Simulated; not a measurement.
Here is a job for the program.
Input:
```yaml
crystal:
  periodic: [false, false, false]
  atoms:
    - {symbol: Si, position_ang: [0.06685327, -0.42675674, 0.00274181]}
    - {symbol: O, position_ang: [-0.16591088, 1.05908930, -0.00680439]}
    - {symbol: H, position_ang: [-0.98465592, -1.43401683, -0.00031696]}
    - {symbol: H, position_ang: [1.37599714, -1.06410322, 0.01636676]}
basis:
  gaussian:
    orbitals: 6-31G__.json
hamiltonian:
  xc: pbe0
```
The basis file holds 6-31G** in the JSON format of the Basis Set Exchange.

Q: What does this run give for the total energy, number of basis functions?

A: 
```
Item                             Result
-------------------------  ------------
total energy               -365.6684 Eh
number of basis functions            44
```
